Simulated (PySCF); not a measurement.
BaF (SMILES [F][Ba+]), charge +1, singlet, geometry from GFN2-xTB (such geometries of metal compounds can be far from the true shape) (core potentials on Ba).

The PySCF input:
```python
from pyscf import gto, scf, dft

mol = gto.M(
    atom='''
Ba   -0.00000000   -0.00000000   -0.32543584
F     0.00000000    0.00000000    2.02493413
''',
    basis='def2-tzvp',
    ecp={'Ba': 'def2-tzvp'},
    charge=1,
    verbose=4,
)

mf = dft.RKS(mol)
mf.xc = 'tpss'
mf.kernel()
mf.analyze()
```

What does this run give for the number of basis functions, HOMO-LUMO gap, total energy, nuclear repulsion energy, HOMO energy?


```json
{
 "number_of_basis_functions": "71",
 "HOMO-LUMO gap": "4.63 eV",
 "total_energy": "-125.268957 Ha",
 "nuclear_repulsion_energy": "20.2632 Eh",
 "HOMO energy": "-11.39 eV"
}
```
